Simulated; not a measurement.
Results of a calculation; reference values are marked as such.
Au4+, configuration [Xe] 4f14 5d7 (the NIST ground configuration). Code: a radial shooting solver on a logarithmic mesh with Libxc functionals. Model: scalar-relativistic Kohn-Sham, LDA (Slater exchange, Perdew-Wang correlation), spin-polarised, spherical densities, point nucleus; open shells are filled with parallel spins first (spin-orbit coupling, left out, can overturn this in heavy ions).

Local quantities along the radius. ELF = 1/(1 + alpha^2) is the electron localisation function; alpha = (tau - tau_W)/tau_unif compares the Pauli kinetic energy density with that of the uniform gas (summed over spins); r v_xc is r times the local exchange-correlation potential of spin up (hartree bohr). tau is taken from the large components.

r (bohr)	ELF	alpha	r v_xc
0.001777	0.999	0.02776	-0.1474
0.002053	0.999	0.02991	-0.1648
0.00239	0.999	0.03279	-0.1850
0.00276	0.999	0.03628	-0.2058
0.003187	0.998	0.04077	-0.2283
0.00371	0.998	0.04700	-0.2537
0.004285	0.997	0.05488	-0.2793
0.004988	0.996	0.06620	-0.3075
0.005761	0.993	0.08110	-0.3351
0.006653	0.990	0.1021	-0.3629
0.007746	0.982	0.1345	-0.3918
0.008945	0.968	0.1805	-0.4182
0.01041	0.939	0.2547	-0.4441
0.01203	0.883	0.3632	-0.4662
0.01389	0.783	0.5269	-0.4858
0.01617	0.625	0.7753	-0.5047
0.01867	0.468	1.067	-0.5231
0.02174	0.359	1.337	-0.5470
0.02511	0.334	1.413	-0.5786
0.029	0.385	1.263	-0.6217
0.03376	0.507	0.9869	-0.6788
0.03898	0.634	0.7596	-0.7388
0.04538	0.722	0.6206	-0.7997
0.05241	0.741	0.5919	-0.8473
0.06053	0.688	0.6734	-0.8801
0.07047	0.549	0.9055	-0.9001
0.08138	0.402	1.220	-0.9171
0.09398	0.348	1.370	-0.9513
0.1094	0.431	1.148	-1.019
0.1264	0.588	0.8371	-1.101
0.1471	0.702	0.6512	-1.175
0.1699	0.703	0.6502	-1.205
0.1962	0.569	0.8706	-1.192
0.2284	0.344	1.382	-1.162
0.2638	0.286	1.581	-1.180
0.3071	0.449	1.108	-1.273
0.3546	0.644	0.7439	-1.380
0.4096	0.716	0.6299	-1.442
0.4768	0.673	0.6974	-1.431
0.5507	0.533	0.9364	-1.359
0.6411	0.364	1.323	-1.270
0.7404	0.328	1.431	-1.228
0.855	0.447	1.112	-1.238
0.9954	0.611	0.7977	-1.263
1.15	0.668	0.7054	-1.258
1.338	0.623	0.7783	-1.206
1.546	0.507	0.9859	-1.116
1.785	0.351	1.359	-0.9947
2.078	0.192	2.053	-0.8430
2.4	0.084	3.294	-0.6872
2.794	0.026	6.110	-0.5219
3.226	0.006	12.72	-0.3760
3.726	0.001	31.64	-0.2505
4.338	0.000	103.9	-0.1472
5.01	0.000	411.6	-0.07887

On this mesh the ELF has minima near r = 0.025, 0.094, 0.26, 0.74 bohr, which separate the shells, and maxima near 0.052 (0.74), 0.17 (0.70), 0.41 (0.72), 1.1 (0.67).

Self-consistent cycle (total energy in hartree, residual of the potential): 1: -18957.06640, 2e+01; 2: -18989.12637, 1e+01; 3: -18997.19848, 1e+00; 4: -18997.13678, 1e+00; 5: -18997.24781, 1e-01; 6: -18997.25262, 4e-02; 7: -18997.25276, 3e-02; 8: -18997.25289, 3e-03; 9: -18997.25290, 2e-05; 10: -18997.25290, 2e-05; 11: -18997.25290, 2e-05; 12: -18997.25290, 1e-06; 13: -18997.25290, 2e-08; 14: -18997.25290, 1e-08.

The run behind this took 0.34 s of wall time on one thread (processor not recorded).
